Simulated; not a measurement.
Species: cubic cage (HSiO1.5)7(n-butylSiO1.5) (charge 0, multiplicity 1).

Give a relaxed geometry from PBE-D3(BJ)/def2-SVP.

This is not unique; one that fits is the end point of this relaxation, one of several conformers.
Z-matrix (Å, degrees):
```
Si
O 1 1.6668
Si 2 1.6583 1 147.13
O 3 1.6615 2 110.05 1 60.93
Si 4 1.6603 3 148.00 2 -61.37
O 5 1.6604 4 109.96 3 60.74
O 5 1.6612 4 109.89 3 -60.29
Si 7 1.6607 5 147.50 4 60.33
O 8 1.6607 7 109.85 5 -60.72
O 8 1.6608 7 109.90 5 60.34
Si 10 1.6612 8 147.69 7 -60.41
O 11 1.6603 10 109.89 8 60.39
O 11 1.6605 12 109.95 6 97.29
Si 9 1.6613 8 147.50 7 61.04
O 14 1.6603 9 109.88 8 -60.56
O 14 1.6605 15 109.98 3 -61.28
Si 12 1.6617 11 147.42 13 60.56
O 17 1.6567 12 110.04 11 -60.10
Si 13 1.6617 11 147.28 12 -60.67
O 19 1.6564 13 110.05 11 60.07
H 8 1.4801 7 109.07 5 179.80
H 14 1.4802 15 109.09 3 179.18
H 5 1.4802 4 109.08 3 -179.71
H 11 1.4802 12 109.04 17 -179.94
H 3 1.4806 2 109.10 1 -179.61
H 17 1.4807 18 109.24 1 179.54
H 19 1.4807 20 109.26 1 -179.05
C 1 1.8547 2 110.75 3 179.51
H 28 1.1113 1 107.33 2 59.82
H 28 1.1124 29 106.11 1 115.12
C 28 1.5392 29 111.37 30 120.49
H 31 1.1110 28 108.83 29 177.46
H 31 1.1130 32 105.78 28 117.15
C 31 1.5360 32 109.11 33 117.35
H 34 1.1116 31 108.43 32 -50.79
H 34 1.1131 35 105.74 31 -116.72
C 34 1.5299 35 109.24 36 -117.96
H 37 1.1086 34 111.44 35 56.03
H 37 1.1096 38 107.10 34 -122.84
H 37 1.1105 38 107.54 39 -115.11
```
